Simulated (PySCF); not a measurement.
Screening by computed properties: pick the candidate that meets the target.

All species are isolated and taken at one optimised geometry (atoms past krypton carry core potentials, spin–orbit coupling is left out); the electronic structure was computed with PySCF and density fitting.

Dipoles, sizes and rotational constants follow the conformer. The torsions of the flexible species, by atom-mapped SMILES:
- `[F:1][CH2:2][CH2:3][SeH:4]`: F1–C2–C3–Se4 -177°, H–Se4–C3–C2 -69°
- `[CH3:1][CH:2]=[P:3]1([N:4]([CH3:5])[CH3:6])[CH:7]=[CH:8]1`: C2–P3–N4–C5 150°
- `[CH3:1][C:2]([CH3:3])([CH3:4])[N+:5](=[O:6])[O-:7]`: C1–C2–N5–O6 120°
- `[CH3:1][N:2]([CH3:3])[P:4]1(=[NH:5])[CH:6]=[CH:7]1`: C1–N2–P4–N5 168°

(1) Wanted: HOMO–LUMO gap below 5.1 eV (B3LYP/def2-SVPD) and static isotropic polarisability above 100 au (B3LYP/def2-SVPD), at PBE0-D3(BJ)/def2-SVP geometries. Which candidate meets both?
A. `[H][Sb]([H])[S]C`
B. `FCC[SeH]`
C. `CN(C)P1(=N)C=C1`
D. `CC=P1(N(C)C)C=C1`
E. `CC(C)(C)[N+](=O)[O-]`

(2) Wanted: lowest triplet excitation (Tamm–Dancoff) above 4.2 eV (TDA B3LYP/def2-SVPD) and lowest singlet excitation above 4.5 eV (TDDFT B3LYP/def2-SVPD), at PBE0-D3(BJ)/def2-SVP geometries. Which candidate meets both?
A. `FCC[SeH]`
B. `[H][Sb]([H])[c]1ccccc1`
C. `[H][Sb]([H])[S]C`
D. `C1=CP1(=N)N(C)C`
E. `CC=P1(N(C)C)C=C1`

Answers

(1) D. Computed values:
```csv
species,HOMO–LUMO gap,static isotropic polarisability
CC=P1(N(C)C)C=C1,3.78 eV,108.5 au
[H][Sb]([H])[S]C,5.04 eV,82.1 au
CN(C)P1(=N)C=C1,5.21 eV,86.0 au
FCC[SeH],6.06 eV,56.3 au
CC(C)(C)[N+](=O)[O-],6.28 eV,66.5 au
```

(2) A. Computed values:
| species | lowest triplet excitation (Tamm–Dancoff) | lowest singlet excitation |
| --- | --- | --- |
| CC=P1(N(C)C)C=C1 | 2.52 eV | 2.81 eV |
| [H][Sb]([H])[S]C | 3.58 eV | 3.96 eV |
| C1=CP1(=N)N(C)C | 3.70 eV | 4.13 eV |
| [H][Sb]([H])[c]1ccccc1 | 4.06 eV | 5.15 eV |
| FCC[SeH] | 4.41 eV | 4.82 eV |

Time and hardware: 6 timed runs behind this (TDDFT B3LYP/def2-SVPD; inputs of 8 to 20 atoms) took 16 s to 7.4 min of wall time each (median 1.8 min), on one thread of various AMD EPYC and Intel Xeon processors (where recorded). Some hosts were shared with other jobs.
